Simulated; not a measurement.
All-electron atom: the strontium ion Sr3+ in [Ar] 3d10 4s2 4p(up 3, down 2). Calculated with a radial shooting solver on a logarithmic mesh with Libxc functionals: scalar-relativistic Kohn-Sham, SCAN, spin-polarised, spherical densities, finite nucleus; meta-GGA in the generalised Kohn-Sham scheme; Fermi nuclear charge, rms radius 4.224 fm.

Normalised radial functions P(r) = r R(r), r in bohr:

```
   r/bohr * 4p down (the largest magnitude, 0.925, reaches the edge; | marks zero)
 0.002218                             *
 0.002541                             *
 0.002888                             *
 0.003283                             *
 0.003731                             *
 0.004274                             *
 0.004858                             *
 0.005521                             *
 0.006326                             *
  0.00719                             *
 0.008171                             *
 0.009362                             |*
  0.01064                             |*
  0.01209                             |*
  0.01374                             |*
  0.01575                             |*
   0.0179                             | *
  0.02034                             | *
   0.0233                             | *
  0.02649                             |  *
   0.0301                             |  *
  0.03449                             |   *
   0.0392                             |    *
  0.04455                             |     *
  0.05063                             |     *
  0.05801                             |      *
  0.06593                             |       *
  0.07494                             |       *
  0.08585                             |       *
  0.09758                             |       *
   0.1109                             |       *
   0.1271                             |     *
   0.1444                             |    *
   0.1641                             | *
   0.1865                            *|
   0.2137                         *   |
   0.2429                      *      |
   0.2761                   *         |
   0.3163                *            |
   0.3595                *            |
   0.4086                *            |
   0.4681                   *         |
    0.532                       *     |
   0.6046                            *|
   0.6872                             |     *
   0.7873                             |            *
   0.8948                             |                  *
    1.017                             |                      *
    1.165                             |                         *
    1.324                             |                          *
    1.505                             |                         *
    1.724                             |                      *
     1.96                             |                  *
    2.228                             |             *
    2.532                             |         *
      2.9                             |     *
    3.297                             |   *
    3.747                             | *
    4.293                             |*
    4.879                             *
```

4p down: eigenvalue -50.006 eV, 2 radial nodes at r = 0.181, 0.611 bohr, <r> = 1.49 bohr, 90 % of the charge inside 2.20 bohr.

Time and hardware: the calculation behind this took 0.3 s (wall time) on one thread (processor not recorded).
